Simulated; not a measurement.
One start relaxed at several levels (unnamed code in def2-TZVP with def2 ECPs; correlated levels with the program's default frozen cores; the program runs unrestricted): ZrS, multiplicity 3.

```xyz
2

Zr     0.0668     0.0048    -1.2410
S     -0.0668    -0.0048     1.2410
```
Charge 0, spin multiplicity 3.

MP2 started from a stationary point reached with r2SCANh/def2-TZVP with def2 ECPs; CCSD(T) started from a stationary point reached with r2SCANh/def2-TZVP with def2 ECPs. Bonds are judged by distance (1.2 times the sum of covalent radii, 1.32 for bridging hydrogen, 1.5 where pieces are held stiffly; atoms across a flat four-ring of two O, N, S or halogen bridges, and doubly bridged s-block atoms, are not joined).

The multiplicity alone is fixed; the levels may sit in different spatial states.

```tsv
level	first stationary point	lowering from it (kcal/mol)	final structure	point group	S–Zr bonds (Å)	lowest mode (cm⁻¹)	rough cost (core-s, shared machine)
r2SCANh	minimum	0.0	same bonds	C∞v	2.189	539	70
CAM-B3LYP	minimum	0.0	same bonds	C∞v	2.186	548	60
MP2	minimum	0.0	same bonds	C∞v	2.189	551	70 (from a pre-relaxed start)
CCSD(T)	minimum	0.0	same bonds	C∞v	___	___	1000 (from a pre-relaxed start)
```

Task: Estimate the withheld CCSD(T) entries.

Result: 
- CCSD(T), S–Zr bonds (Å): 2.211
- CCSD(T), lowest mode (cm⁻¹): 529

Spin–orbit coupling is left out, which matters for heavy atoms.
r2SCANh: No other multiplicity that converged ends lower.
r2SCANh: At the end point <S²> = 2.02.
CAM-B3LYP: At this level the state lies 0.28 kcal/mol above the end found at multiplicity 1, a state with doubts of its own.
CAM-B3LYP: At the end point <S²> = 2.01.
MP2: At this level the state lies 6.04 kcal/mol above the end found at multiplicity 1.
MP2: At the end point <S²> of the reference = 2.05.
CCSD(T): At this level the state lies 6.22 kcal/mol above the end found at multiplicity 1.
CCSD(T): At the end point <S²> of the reference = 2.06.
CCSD(T): Frozen orbitals beyond the core potentials: 5.
